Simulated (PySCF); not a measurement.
CH₆AlFGe, SMILES [CH3][Al]([F])[GeH3]. Atoms are numbered in the order given.

```xyz
10

Al     0.3183     0.5457    -0.8557
F      1.9603     0.5399    -1.1831
Ge    -0.3766    -0.7218     1.1438
H     -0.3753    -2.2425     0.8746
H      0.5551    -0.4819     2.3489
H     -1.8084    -0.3524     1.5875
C     -0.8256     1.5144    -2.0925
H     -1.8647     1.5992    -1.7386
H     -0.8447     1.0040    -3.0709
H     -0.4376     2.5306    -2.2741
```

The structure is a stationary point at PBE0-D3(BJ)/def2-SVP. The structure was generated by enumeration; whether it is a known compound was not checked.

The numbers are results of PBE/def2-TZVP (PySCF), not measurements.

ESP charges are fitted to the potential on shells at 1.4 to 2.0 van der Waals radii. Atomic charges (e):

```json
[
 {"atom": "Al1", "Mulliken": "0.58", "meta-Löwdin": "0.90", "ESP fit": "0.95", "IAO": "1.05", "Löwdin": "___"},
 {"atom": "F2", "Mulliken": "-0.31", "meta-Löwdin": "-0.51", "ESP fit": "-0.44", "IAO": "-0.54", "Löwdin": "-0.02"},
 {"atom": "Ge3", "Mulliken": "-0.16", "meta-Löwdin": "-0.07", "ESP fit": "-0.32", "IAO": "-0.04", "Löwdin": "___"},
 {"atom": "H4", "Mulliken": "0.01", "meta-Löwdin": "-0.02", "ESP fit": "0.03", "IAO": "-0.04", "Löwdin": "-0.04"},
 {"atom": "H5", "Mulliken": "0.01", "meta-Löwdin": "-0.02", "ESP fit": "0.03", "IAO": "-0.04", "Löwdin": "-0.04"},
 {"atom": "H6", "Mulliken": "0.01", "meta-Löwdin": "-0.03", "ESP fit": "0.02", "IAO": "-0.05", "Löwdin": "-0.04"},
 {"atom": "C7", "Mulliken": "-0.56", "meta-Löwdin": "-0.66", "ESP fit": "-0.79", "IAO": "-0.83", "Löwdin": "___"},
 {"atom": "H8", "Mulliken": "0.15", "meta-Löwdin": "0.14", "ESP fit": "0.16", "IAO": "0.17", "Löwdin": "0.14"},
 {"atom": "H9", "Mulliken": "0.14", "meta-Löwdin": "0.14", "ESP fit": "0.18", "IAO": "0.17", "Löwdin": "0.15"},
 {"atom": "H10", "Mulliken": "0.15", "meta-Löwdin": "0.14", "ESP fit": "0.19", "IAO": "0.17", "Löwdin": "0.15"}
]
```

### Question
Complete the blanks. (The exact figures need the calculation; the answer reports its results.)

### Answer

- Al1, Löwdin: 0.00
- Ge3, Löwdin: 0.19
- C7, Löwdin: -0.50
